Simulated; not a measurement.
Consider the ligand exchange at a Ga–C bond: `C=[C]([SiH3])[GaH2]` + `B1CN1` → `[GaH2][N]1BC1` + `C=C[SiH3]`.

Calculated with an electronic-structure code (gas phase, PBE0-D4/def2-TZVP geometries, no zero-point term in ΔE). CCSD(T)/CBS adds triple-zeta CCSD(T) − MP2 to the extrapolated MP2 energy (def2 sets, frozen cores). This one scheme is used for every species. Functionals use def2-TZVPP. B3LYP here is the variant with VWN-RPA as its local correlation; programs differ in this. HSE06 is defined as in plane-wave codes. For Ga outer-core shells are correlated without core-valence functions, which leaves a few kJ/mol of doubt a bond. Scalar relativity is left out up to krypton.

| level | ΔE (kJ/mol) | difference from CCSD(T)/CBS |
| --- | --- | --- |
| r2SCANh-D4 | -66.5 | -2.6 |
| HSE06-D4 | -60.6 | 3.3 |
| PBE0 | -62.5 | 1.4 |
| B3LYP | -69.9 | -6.0 |
| MP2/def2-SVP | -69.5 | -5.6 |
| CCSD(T)/def2-SVP | -69.1 | -5.2 |
| MP2/def2-TZVPP | -67.7 | -3.8 |
| SCS-MP2/def2-TZVPP | -70.9 | -7.0 |
| CCSD/def2-TZVPP | -69.1 | -5.2 |
| MP2/def2-QZVPP | -66.0 | -2.1 |
| CCSD(T)/CBS | -63.9 | 0 |

Largest T1 diagnostic among the species: 0.014.

In def2-TZVPP, CCSD(T) changes the Hartree–Fock value by +12.0 kJ/mol (the triples alone add +1.6 kJ/mol) and MP2 changes it by +11.7 kJ/mol. The D4 term adds +3.7 kJ/mol with B3LYP and +2.0 kJ/mol with PBE0; it sums over pairs of atoms, weighted by their polarisabilities, and B3LYP, whose exchange is more repulsive, gets the larger term.

CCSD(T)/CBS has its own doubt, a few kJ/mol and more with outer-core shells, so smaller differences from it don't rank the levels.

Wall-clock times of runs on species here (7 to 11 atoms): PBE0-D4/def2-TZVPP single point (4 runs), 1.1 to 4.2 s each on 2 to 4 threads; r2SCANh-D4/def2-TZVPP single point (4 runs), 1.5 to 7.5 s each on 2 to 4 threads; MP2/def2-QZVPP single point (3 runs), 12 to 29 s each on 2 to 4 threads; CCSD(T)/def2-QZVPP single point, 8.6 min on 2 threads. They ran on various Arm Neoverse and Intel Xeon processors (where recorded). Some hosts were shared, and the program was a development build.
